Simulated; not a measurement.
Cost and result up the ladder for MoO2(OtBu)2 (C8H18MoO4) (31 atoms). The state is a singlet with charge 0. Geometry: PBE-D4/def2-SVP.

Cartesian coordinates in Å:
```
Mo -0.755 -0.272 -0.169
O -2.333 0.215 0.266
O -0.935 -1.619 -1.204
O 0.231 -0.742 1.344
C 0.309 -1.814 2.317
C 0.747 -3.089 1.589
C 1.352 -1.365 3.345
C -1.074 -1.980 2.960
H 0.817 -3.938 2.299
H 0.020 -3.358 0.796
H 1.739 -2.946 1.116
H 2.330 -1.193 2.852
H 1.484 -2.140 4.126
H 1.035 -0.423 3.832
H -1.827 -2.282 2.204
H -1.406 -1.027 3.418
H -1.045 -2.758 3.748
O 0.133 1.115 -1.045
C -0.023 1.974 -2.201
C -1.324 2.768 -2.039
C 1.201 2.896 -2.199
C -0.054 1.089 -3.453
H -1.468 3.456 -2.896
H -2.198 2.089 -1.988
H -1.299 3.368 -1.108
H 1.232 3.494 -1.266
H 1.164 3.591 -3.061
H 2.133 2.301 -2.265
H -0.914 0.389 -3.421
H 0.875 0.491 -3.531
H -0.148 1.711 -4.366
```

The program on 4 threads of Arm Neoverse V1 on a shared host. Times are rough, and most runs start from the orbitals of an earlier one. PBE0-D4/def2-TZVP serves as the yardstick here, not as an exact answer. Differences are given only for rows in sets of like size (and for xTB, whose basis is part of the method), since another set adds its own error. Binding counts from free atoms at the same level (Mo septet, O triplet, C triplet, H doublet; other spins of the atoms weren't run), without zero-point energy or a counterpoise term.

In the def2 sets Mo takes a core potential; there is no spin–orbit coupling. Correlated methods freeze 12 core orbitals; core or outer-core shells of Mo are correlated, in sets that lack core-valence functions. The rows differ in basis, and correlated rows in double-zeta sets carry the largest basis error.

Correlated methods converge slowly with the basis, most of all in double-zeta sets.

```tsv
level	functions	binding energy per atom (eV)	difference from PBE0-D4/def2-TZVP (eV)	remarks
r2SCAN-D4/def2-TZVP	520	4.31	0.02	–
PBE-D4/def2-SVP	289	4.48	–	–
PBE0-D4/def2-TZVP (with forces)	520	4.29	0.00	–
PBE-D4/def2-TZVP	520	4.43	0.14	–
PBE0-D4/def2-SVP	289	4.34	–	–
MP2/def2-SVP	289	4.22	–	test for broken spin undecided
```

Problem. Estimate how long each takes.

Solution. PBE-D4/def2-SVP 7.5 s; PBE-D4/def2-TZVP 16 s; PBE0-D4/def2-SVP 16 s; MP2/def2-SVP 17 s; r2SCAN-D4/def2-TZVP 29 s; PBE0-D4/def2-TZVP (with forces) 62 s. On shared hardware such times vary by a factor of up to 3.
